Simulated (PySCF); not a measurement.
Mean polarisability (bohr³) of eight compounds of closed-shell metals: PBE beside PBE0, computed with PySCF for isolated molecules in the bases named; differences from unrounded values. The eight are the first of their class met in an unordered collection, after screening for sound electronic states; none was chosen by its value. Each molecule has one DFT geometry for both levels.

```json
[
 {"molecule": "C3H8AlCl, SMILES C[CH2][Al]([CH3])[Cl]", "basis": "def2-TZVP", "PBE0": "73.7", "PBE": "76.8", "difference": "3.1"},
 {"molecule": "Ga(Cl)2(OMe) (CH₃Cl₂GaO), SMILES [O]([Ga]([Cl])[Cl])C", "basis": "def2-TZVP", "PBE0": "65.8", "PBE": "69.5", "difference": "3.7"},
 {"molecule": "Al(F)(Br)(Et) (C2H5AlBrF), SMILES C[CH2][Al]([F])[Br]", "basis": "def2-TZVP", "PBE0": "67.0", "PBE": "70.2", "difference": "3.2"},
 {"molecule": "Ga(Br)(OH)(NH2) (BrGaH3NO), SMILES [Br][Ga]([NH2])[OH]", "basis": "def2-TZVP", "PBE0": "56.1", "PBE": "59.2", "difference": "3.1"},
 {"molecule": "C2H6AlBr, SMILES [CH3][Al]([CH3])[Br]", "basis": "def2-TZVP", "PBE0": "70.6", "PBE": "73.5", "difference": "2.9"},
 {"molecule": "Al2H4O4, SMILES [OH][Al]([OH])[Al]([OH])[OH]", "basis": "def2-TZVP", "PBE0": "63.7", "PBE": "68.7", "difference": "5.0"},
 {"molecule": "CH6AlClOSi, SMILES [CH3][Al]([Cl])[O][SiH3]", "basis": "def2-TZVP", "PBE0": "75.4", "PBE": "79.3", "difference": "3.8"},
 {"molecule": "Ga(F)2(SeH) (F2GaHSe), SMILES [F][Ga]([F])[SeH]", "basis": "def2-TZVPD", "PBE0": "54.0", "PBE": "57.3", "difference": "3.4"}
]
```

PBE lies below PBE0 in 0 and above it in 8 of the eight; the mean signed difference is 3.5 and the largest 5.0 bohr³.
